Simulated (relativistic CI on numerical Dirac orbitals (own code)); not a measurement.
Calculated at this level of theory: Dirac-Coulomb-Breit CI, KLI orbitals optimised for each configuration, a model potential for QED, unscaled Slater integrals (own radial code, finite nucleus).

The strongest absorption lines from the ground level of an ion, among the configurations computed and to levels below about 1550 eV (vacuum wavelength in Å, gf): 8.6245 (0.79), 8.6255 (1.6), 8.6502 (0.83), 22.082 (4.6), 22.406 (5.1), 22.417 (7.2), 28.259 (1.5), 28.274 (1.1).

Problem. Which ion is it?
A. Mt⁶²⁺
B. Mt⁶⁶⁺
C. Fl⁶⁹⁺
D. Mt⁶⁴⁺

Solution. D. Mt⁶⁴⁺ has 45 electrons and the ground level 4s2 4p6 4d9 2D_5/2; the strongest line goes to 4s2 4p6 4d8 4f 2F°_7/2. The pattern of lines fixes the number of electrons, and along that sequence the line energies rise steadily with the charge (about as its square where n changes within one kind of shell, about linearly where n is kept but much faster in heavy ions where fine structure, which grows about as Z⁴, sets the gap, and irregularly where shells cross), which fixes Z. Configurations outside the model, such as inner-shell arrays, can give stronger lines. At this charge energies of transitions that change n are usually good to better than 1 %, and those within a shell (Δn = 0) to a few per cent.

LS names give the leading component of a level, which can be under half, so a name can repeat, a term be missing and a line seem to break the LS rules.

The calculation behind this needed 3.3 s on one thread of Arm Neoverse N1. The host was shared with other jobs, which can slow a run.
